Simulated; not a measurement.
Reactions of CH7BO2Si, SMILES `OCOB[SiH3]`.

Computed with an electronic-structure code on PBE0-D4/def2-TZVP structures; ΔE is electronic, products minus reactants. CCSD(T)/CBS adds triple-zeta CCSD(T) − MP2 to the extrapolated MP2 energy (def2 sets, frozen cores). This one scheme is used for every species. Functionals use def2-TZVPP. For Ga, Ge outer-core shells are correlated without core-valence functions, which leaves a few kJ/mol of doubt a bond. Scalar relativity is left out up to krypton. One conformer a species, not always the lowest.

| reaction | CCSD(T)/CBS(def2) (kcal/mol) |
| --- | --- |
| `OCOB[SiH3]` + CH₃SH → `CSB[SiH3]` + `OCO` | 3.9 |
| `OCOB[SiH3]` + `[OH][GaH][SH]` → `OBOCO` + `[SiH3][GaH][SH]` | -27.9 |
| `OCOB[SiH3]` + `O[SiH3]` → `OCO[SiH3]` + `OB[SiH3]` | 1.6 |
| `OCOB[SiH3]` + `BCBCC` → `CCBB[SiH3]` + `BCOCO` | ? |
| `OCOB[SiH3]` + `C[O][Al]([OH])[OH]` → `C[O][Al]([OH])[O][SiH3]` + `BOCO` | ? |
| `OCOB[SiH3]` + `CC(C)S` → `CC(C)([SiH3])S` + `BOCO` | -2.5 |
| `OCOB[SiH3]` + H₂O → `OB[SiH3]` + `OCO` | ? |
| `OCOB[SiH3]` + `[NH2][Ge][OH]` → `[NH2][Ge][O][SiH3]` + `BOCO` | -31.0 |
| `OCOB[SiH3]` + `FCC(F)Cl` → `BOCO` + `F[C@@H]([SiH3])[C@@H](F)Cl` | 1.2 |
| `OCOB[SiH3]` + `CNBO` → `CNB[SiH3]` + `OBOCO` | -8.0 |

**Question.** Fill in the missing values. (Estimate.)

**Answer.** Computed: `OCOB[SiH3]` + `BCBCC` → `CCBB[SiH3]` + `BCOCO`: +57.0 kcal/mol; `OCOB[SiH3]` + `C[O][Al]([OH])[OH]` → `C[O][Al]([OH])[O][SiH3]` + `BOCO`: -31.4 kcal/mol; `OCOB[SiH3]` + H₂O → `OB[SiH3]` + `OCO`: -0.2 kcal/mol.

Largest T1 diagnostic: 0.015, for `CSB[SiH3]`.

Wall-clock times of runs on species here (3 to 15 atoms): PBE0-D4/def2-TZVPP single point (25 runs), 0.2 to 4.6 s each on 2 to 4 threads, plus one NVIDIA H100 GPU for 2 of the runs; PBE0-D4/def2-TZVP vibrational analysis (18 runs), 0.8 s to 3.5 min each on 2 to 4 threads, plus one NVIDIA H100 GPU for one of the runs. They ran on various AMD EPYC, Arm Neoverse and Intel Xeon processors (where recorded). Some hosts and some GPUs were shared, and the program was a development build.
